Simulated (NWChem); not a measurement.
System: GaAsH5F; SMILES of its parts [AsH3].[F][GaH2]

The following NWChem deck was run.

```
start job
memory heap 200 mb stack 900 mb global 1100 mb
geometry units angstroms
  Ga    -0.467227     1.227098    -0.004010
  H     -1.263971     1.244605     1.355043
  H     -0.909373     1.697358    -1.441235
  F      1.326440     1.197695     0.218582
  As    -0.040811    -1.408087    -0.377209
  H      0.734554    -2.022707     0.780798
  H      1.018293    -1.660134    -1.442381
  H     -0.900413    -2.636912    -0.686741
end
basis spherical
  * library 3-21g
end
dft
  xc hfexch
  iterations 150
end
driver
  maxiter 120
end
task dft optimize
task dft freq
```

The level has its own optimisation; frequencies are unscaled.

Problem. What results follow from this input? (Hartree-Fock/3-21G.) Quantities: r Ga–H (Å); r F–Ga (Å); r As–Ga (Å); r As–H (Å); highest harmonic frequency (cm⁻¹); lowest (cm⁻¹); zero-point energy (kcal/mol); dipole (D).

Solution. 
| Quantity | Result |
|---|---|
| r Ga–H (Å) | 1.574 |
| r F–Ga (Å) | 1.725 |
| r As–Ga (Å) | 2.843 |
| r As–H (Å) | 1.500 |
| highest harmonic frequency (cm⁻¹) | 2287 |
| lowest (cm⁻¹) | 101 |
| zero-point energy (kcal/mol) | 26.1 |
| dipole (D) | 3.12 |
